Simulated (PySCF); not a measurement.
H3AlAsF3, singlet, at a GFN2-xTB geometry (such geometries of metal compounds can be far from the true shape); PySCF with DF-R2SCAN/def2-TZVPPD.

Input for PySCF:
```python
from pyscf import gto, scf, dft

mol = gto.M(
    atom='''
Al   -0.151968    0.645033    0.941045
F     1.420041    1.085869    1.160175
F    -0.775487   -0.529724    1.913020
F    -1.187069    1.746582    0.286277
As    0.181535   -0.770532   -1.124138
H     1.114495   -1.928308   -1.177102
H     0.670618   -0.222500   -2.418017
H    -0.917551   -1.531594   -1.777178
''',
    basis='def2-tzvppd',
    charge=0,
    spin=0,
    verbose=4,
    max_memory=1800,
)

mf = dft.RKS(mol)
mf.xc = 'r2scan'
mf = mf.density_fit(auxbasis='def2-universal-jkfit')
mf.kernel()
```

Output, abridged:

```
PySCF version 2.14.0

[INPUT] verbose = 4
[INPUT] num. atoms = 8
[INPUT] num. electrons = 76
[INPUT] charge = 0
[INPUT] spin (= nelec alpha-beta = 2S) = 0
[INPUT] symmetry False subgroup None
[INPUT] Mole.unit = angstrom
[INPUT] Symbol           X                Y                Z      unit          X                Y                Z       unit  Magmom
[INPUT]  1 Al    -0.151968000000   0.645033000000   0.941045000000 AA   -0.287177899698   1.218935711307   1.778317320891 Bohr   0.0
[INPUT]  2 F      1.420041000000   1.085869000000   1.160175000000 AA    2.683488575653   2.051995017155   2.192413006567 Bohr   0.0
[INPUT]  3 F     -0.775487000000  -0.529724000000   1.913020000000 AA   -1.465458043161  -1.001033281609   3.615083870815 Bohr   0.0
[INPUT]  4 F     -1.187069000000   1.746582000000   0.286277000000 AA   -2.243235300961   3.300561634095   0.540985125762 Bohr   0.0
[INPUT]  5 As     0.181535000000  -0.770532000000  -1.124138000000 AA    0.343051432023  -1.456094450213  -2.124312946216 Bohr   0.0
[INPUT]  6 H      1.114495000000  -1.928308000000  -1.177102000000 AA    2.106090317197  -3.643974003808  -2.224400400678 Bohr   0.0
[INPUT]  7 H      0.670618000000  -0.222500000000  -2.418017000000 AA    1.267284354204  -0.420464062716  -4.569389894542 Bohr   0.0
[INPUT]  8 H     -0.917551000000  -1.531594000000  -1.777178000000 AA   -1.733920095321  -2.894293194027  -3.358379694602 Bohr   0.0

nuclear repulsion = 448.019492021116
number of shells = 97
number of NR pGTOs = 400
number of NR cGTOs = 273
basis = def2-tzvppd
ecp = {}

******** <class 'pyscf.df.df_jk.DFRKS'> ********
method = DFRKS
initial guess = minao
damping factor = 0
level_shift factor = 0
DIIS = <class 'pyscf.scf.diis.CDIIS'>
diis_start_cycle = 1
diis_space = 8
diis_damp = 0
SCF conv_tol = 1e-09
SCF conv_tol_grad = None
SCF max_cycles = 50
direct_scf = False
XC library pyscf.dft.libxc version 7.1.2
    S. Lehtola, C. Steigemann, M. J. T. Oliveira, and M. A. L. Marques,  SoftwareX 7, 1–5 (2018)
XC functionals = r2scan
    J. W. Furness, A. D. Kaplan, J. Ning, J. P. Perdew, and J. Sun,  J. Phys. Chem. Lett. 11, 8208–8215 (2020)
    J. W. Furness, A. D. Kaplan, J. Ning, J. P. Perdew, and J. Sun,  J. Phys. Chem. Lett. 11, 9248–9248 (2020)
    J. W. Furness, A. D. Kaplan, J. Ning, J. P. Perdew, and J. Sun,  J. Phys. Chem. Lett. 11, 8208–8215 (2020)
    J. W. Furness, A. D. Kaplan, J. Ning, J. P. Perdew, and J. Sun,  J. Phys. Chem. Lett. 11, 9248–9248 (2020)
radial grids:
    Treutler-Ahlrichs [JCP 102, 346 (1995); DOI:10.1063/1.469408] (M4) radial grids

becke partition: Becke, JCP 88, 2547 (1988); DOI:10.1063/1.454033
pruning grids: <function nwchem_prune>
grids dens level: 3
symmetrized grids: False
atomic radii adjust function: <function treutler_atomic_radii_adjust>
small_rho_cutoff = 0
Set gradient conv threshold to 3.16228e-05
Initial guess from minao.
tot grids = 111816
init E= -2779.21961288304
  HOMO = -0.357447535845861  LUMO = -0.0723148371002465  gap/eV = 7.75886
cycle= 1 E= -2779.66972814641  delta_E= -0.45  |g|= 1.18  |ddm|= 2.88
  HOMO = -0.162090901002481  LUMO = -0.060602679838751  gap/eV = 2.76164
cycle= 2 E= -2779.01670224946  delta_E= 0.653  |g|= 2.36  |ddm|= 1.72
  HOMO = -0.322309823432912  LUMO = -0.0419945958108871  gap/eV = 7.62777
cycle= 3 E= -2779.86616394514  delta_E= -0.849  |g|= 0.153  |ddm|= 1.22
  HOMO = -0.325964864723422  LUMO = -0.0484448960732251  gap/eV = 7.55170
cycle= 4 E= -2779.8688404643  delta_E= -0.00268  |g|= 0.051  |ddm|= 0.109
  HOMO = -0.326298435996713  LUMO = -0.0495094344355303  gap/eV = 7.53181
cycle= 5 E= -2779.86904279758  delta_E= -0.000202  |g|= 0.0113  |ddm|= 0.0308
  HOMO = -0.325554326113307  LUMO = -0.0479992031407686  gap/eV = 7.55266
cycle= 6 E= -2779.86906488222  delta_E= -2.21e-05  |g|= 0.00336  |ddm|= 0.0119
  HOMO = -0.325978040678215  LUMO = -0.0482431874885657  gap/eV = 7.55755
cycle= 7 E= -2779.86906680977  delta_E= -1.93e-06  |g|= 0.000975  |ddm|= 0.00327
  HOMO = -0.32589853704925  LUMO = -0.0482247093830556  gap/eV = 7.55589
cycle= 8 E= -2779.86906712705  delta_E= -3.17e-07  |g|= 0.000122  |ddm|= 0.000957
  HOMO = -0.325907343893961  LUMO = -0.0482326819279014  gap/eV = 7.55591
cycle= 9 E= -2779.86906712973  delta_E= -2.68e-09  |g|= 3.61e-05  |ddm|= 0.00016
  HOMO = -0.325906235934166  LUMO = -0.0482319420296465  gap/eV = 7.55590
cycle= 10 E= -2779.86906712989  delta_E= -1.57e-10  |g|= 1.89e-05  |ddm|= 2.73e-05
  HOMO = -0.325905280574852  LUMO = -0.0482316058804149  gap/eV = 7.55589
Extra cycle  E= -2779.86906712976  delta_E= 1.29e-10  |g|= 3.53e-05  |ddm|= 2.59e-05
converged SCF energy = -2779.86906712976
```
